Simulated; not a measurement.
All-electron atom: Og in [Rn] 5f14 6d9.5 7s2 7p6 6f0.5 (fractional occupations, a model configuration). Method: Dirac Kohn-Sham, LDA (Slater exchange, VWN5 correlation), spin-unpolarised, spherical densities, finite nucleus; open shells fill j = l - 1/2 first; Fermi nuclear charge, rms radius 6.14 fm (estimated from 0.836 A^(1/3) + 0.57 fm); computed with a radial shooting solver on a logarithmic mesh with Libxc functionals.

Unscreened Slater integrals over Kohn-Sham orbitals (hartree). Large and small components are both included. Empty in this configuration: 6f7/2.

integral,value
"F0(6f5/2,6f5/2)",0.033694
"F2(6f5/2,6f5/2)",0.021030
"F4(6f5/2,6f5/2)",0.014822
"F0(6f5/2,7p3/2)",0.039710
"F2(6f5/2,7p3/2)",0.00073071
"G2(6f5/2,7p3/2)",7.6954e-06
"G4(6f5/2,7p3/2)",4.8610e-06
"F0(6f5/2,7p1/2)",0.039711
"G2(6f5/2,7p1/2)",2.8938e-06
"F0(6f5/2,7s1/2)",0.039711
"G3(6f5/2,7s1/2)",1.5703e-06
"F0(6f5/2,6f7/2)",0.033694
"F2(6f5/2,6f7/2)",0.021030
"F4(6f5/2,6f7/2)",0.014822
"G2(6f5/2,6f7/2)",0.021030
"G4(6f5/2,6f7/2)",0.014822
"G6(6f5/2,6f7/2)",0.011281
"F0(7p3/2,7p3/2)",0.32194
"F2(7p3/2,7p3/2)",0.17524
"F0(7p3/2,7p1/2)",0.36440
"G2(7p3/2,7p1/2)",0.15281
"F0(7p3/2,7s1/2)",0.37721
"G1(7p3/2,7s1/2)",0.15158
"F0(7p3/2,6f7/2)",0.039709
"F2(7p3/2,6f7/2)",0.00073040
"G2(7p3/2,6f7/2)",7.4658e-06
"G4(7p3/2,6f7/2)",4.7175e-06
"F0(7p1/2,7p1/2)",0.44138
"F0(7p1/2,7s1/2)",0.46890
"G1(7p1/2,7s1/2)",0.31963
"F0(7p1/2,6f7/2)",0.039710
"G4(7p1/2,6f7/2)",1.7281e-06
"F0(7s1/2,7s1/2)",0.50386
"F0(7s1/2,6f7/2)",0.039710
"G3(7s1/2,6f7/2)",1.4305e-06
"F0(6f7/2,6f7/2)",0.033693
"F2(6f7/2,6f7/2)",0.021031
"F4(6f7/2,6f7/2)",0.014822
"F6(6f7/2,6f7/2)",0.011281

The calculation behind this needed 0.37 s of wall time on one thread of Intel Xeon Platinum 8259CL. The host was shared with other jobs, which can slow a run.
